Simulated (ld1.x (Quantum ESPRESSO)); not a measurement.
## Pseudopotential generation for Am: TM, PBE, scalar-relativistic.

Am (Z = 95), norm-conserving Troullier–Martins (Kleinman–Bylander form), made with ld1.x (Quantum ESPRESSO) 7.5 (PBE, scalar-relativistic). Core [Xe] 4f14 5d10 5f6, reference 6s2 6p6 6d1 7s2 7p0. Waves: 6s (bound): rc 2.45 bohr; 6p (bound): rc 1.65 bohr; 6d (bound): rc 2.85 bohr. Local part: all-electron potential smoothed inside 2.80 bohr (lloc = -1). Core correction: Bessel-smoothed model core, default radius (core density twice the valence density).

Occupied shells without a wave of their own: 7s. They enter only through the test configuration that unscreens the potential, and ld1.x also counts them in the model core charge.

All-electron outer shells of the reference configuration (PBE, scalar-relativistic, ld1.x):

| shell | level (eV) | outermost node (bohr) | outermost maximum (bohr) |
| --- | --- | --- | --- |
| 5d | -115.66 | 0.41 | 0.75 |
| 6s | -54.03 | 0.73 | 1.26 |
| 6p | -25.33 | 0.83 | 1.50 |
| 5f | -5.99 | 0.41 | 0.95 |
| 7s | -4.45 | 1.64 | 3.31 |
| 6d | -2.10 | 1.00 | 2.27 |
| 7p | -1.12 | 2.09 | 4.81 |

Does the generator finish with these settings?

No. ld1.x (Quantum ESPRESSO) 7.5 stopped with "run_pseudo: Errors in PS-KS equation": the pseudo-atom solver did not find the valence states with the expected number of nodes, which is the usual sign of a ghost state. Before that it printed "Warning: n=2, l=0 expected 1 nodes, found 2".

The calculation behind this lasted 0.8 s of wall time on one thread (processor not recorded).
